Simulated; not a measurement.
Stepwise reaction of `COB(S)S` with water, as a gas-phase model of exchange steps in deposition or etching. ΔE in kJ/mol.

Isolated molecules relaxed with PBE0-D4/def2-TZVP; ΔE leaves out vibrations. CCSD(T)/CBS adds triple-zeta CCSD(T) − MP2 to the extrapolated MP2 energy (def2 sets, frozen cores). This one scheme is used for every species. Functionals use def2-TZVPP. B3LYP here is the variant with VWN-RPA as its local correlation; programs differ in this. One conformer a species, not always the lowest.

```tsv
step	reaction	PBE-D4	B3LYP-D4	ωB97M-V	CCSD(T)/CBS
1	`COB(S)S` + H₂O → `COB(O)S` + H₂S	-50.7	-61.3	-63.2	-55.2
```

Question: Give the row of step 2, `COB(O)S` + H₂O → `COB(O)O` + H₂S. (An estimate is asked.)

Answer: the program gave:
```json
{"step": "2", "reaction": "`COB(O)S` + H₂O → `COB(O)O` + H₂S", "PBE-D4": "-53.4", "B3LYP-D4": "-65.0", "ωB97M-V": "-65.3", "CCSD(T)/CBS": "-60.0"}
```

Question: By hand: ΔE of the 2 steps together at CCSD(T)/CBS.

Answer: (-55.2) + (-60.0) = -115.2 kJ/mol, or -57.6 kJ/mol a step.

In ΔE the steps differ by no more than 4.8 kJ/mol. All are downhill at CCSD(T)/CBS. PBE-D4 differs from CCSD(T)/CBS by 4.5 to 6.6 kJ/mol a step. Isolated molecules leave out the surface, adducts and barriers. Largest T1 diagnostic: 0.013.

Wall-clock times of runs on species here (3 to 10 atoms): B97M-V/def2-TZVPP single point (3 runs), 0.55 to 5.5 s each on 2 to 4 threads; PBE0-D4/def2-TZVP relaxation (5 runs), 0.6 to 59 s each on 2 to 4 threads, plus one NVIDIA H100 GPU for 2 of the runs. They ran on AMD EPYC 7R13 or Arm Neoverse V2 (where recorded). Some hosts and some GPUs were shared, so the times are rough. The program was a development build.
